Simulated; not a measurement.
Cf+, configuration [Rn] 5f10 7s1 (the NIST ground configuration).

Calculated with a radial shooting solver on a logarithmic mesh with Libxc functionals: scalar-relativistic Kohn-Sham, r2SCAN, spin-polarised, spherical densities, finite nucleus; open shells are filled with parallel spins first (spin-orbit coupling, left out, can overturn this in heavy ions); meta-GGA in the generalised Kohn-Sham scheme; Fermi nuclear charge, rms radius 5.84 fm (estimated from 0.836 A^(1/3) + 0.57 fm).

Energy parts (eV):
part                       energy
total                  -895709.85
kinetic                1082819.62
electron-nucleus      -2293972.37
Hartree                 329866.45
exchange-correlation    -14423.54

Orbitals (lengths in bohr, moments of r in powers of bohr; r(max) is where P^2 peaks):
orbital  occ.  eigenvalue (eV)    r(max)      <r>
1s up       1        -135638.7  0.007210  0.01240
1s down     1        -135638.7  0.007210  0.01240
2s up       1        -26039.54   0.04368  0.05198
2s down     1        -26039.54   0.04368  0.05198
2p up       3        -21122.28   0.03806  0.04935
2p down     3        -21122.27   0.03806  0.04935
3s up       1        -6726.681    0.1241   0.1342
3s down     1        -6725.939    0.1241   0.1342
3p up       3        -5377.550    0.1285   0.1400
3p down     3        -5376.763    0.1285   0.1400
3d up       5        -4314.942    0.1055   0.1279
3d down     5        -4314.340    0.1055   0.1279
4s up       1        -1788.650    0.2757   0.2888
4s down     1        -1788.305    0.2757   0.2888
4p up       3        -1347.744    0.2975   0.3136
4p down     3        -1347.533    0.2975   0.3136
4d up       5        -941.0380    0.3001   0.3245
4d down     5        -940.7662    0.3002   0.3245
4f up       7        -525.3064    0.2581   0.3157
4f down     7        -524.7009    0.2582   0.3157
5s up       1        -413.7797    0.5653   0.5921
5s down     1        -411.7659    0.5644   0.5907
5p up       3        -274.5949    0.6307   0.6690
5p down     3        -271.7966    0.6294   0.6673
5d up       5        -136.9097    0.7043   0.7746
5d down     5        -133.5547    0.7025   0.7732
5f up       7         -11.9012    0.8690    1.174
5f down     3          -8.7987    0.8703    1.212
6s up       1         -65.0982     1.189    1.303
6s down     1         -62.5148     1.195    1.317
6p up       3         -32.3024     1.440    1.645
6p down     3         -30.6003     1.453    1.660
6d up       0          -6.6637     2.226    2.942
6d down     0          -5.3866     2.210    3.222
7s up       1          -9.8492     3.150    3.580
7s down     0          -7.9358     3.209    3.722
7p up       0          -5.0975     4.032    4.539

The highest occupied level is 5f down at -8.799 eV. For comparison, the ionisation energy in NIST's Atomic Spectra Database is 12.0 eV (semi-empirical). In exact Kohn-Sham theory the highest level is minus the ionisation energy, but local and semilocal functionals leave it too shallow, through self-interaction and a potential that decays too fast; potentials with the right tail come closer. The spin density at the nucleus is 271.7 e/bohr^3 (1s 1.3, 2s -1.0, 3s -26.3, 4s 34.4, 5s -100.4, 6s 90.5, 7s 273.3). The electron density at the nucleus is 1.149e+07 e/bohr^3 (large components only). Spin moment in Bohr magnetons: 5. Summed over all electrons, <r^2> = 68.95 bohr^2, which gives a Langevin (diamagnetic) susceptibility term of -54.6 x 10^-6 cm^3/mol. The density falls to 0.001 e/bohr^3 at r = 4.43 bohr.

Cost: the run behind this needed 0.37 s of wall time on one thread (processor not recorded).
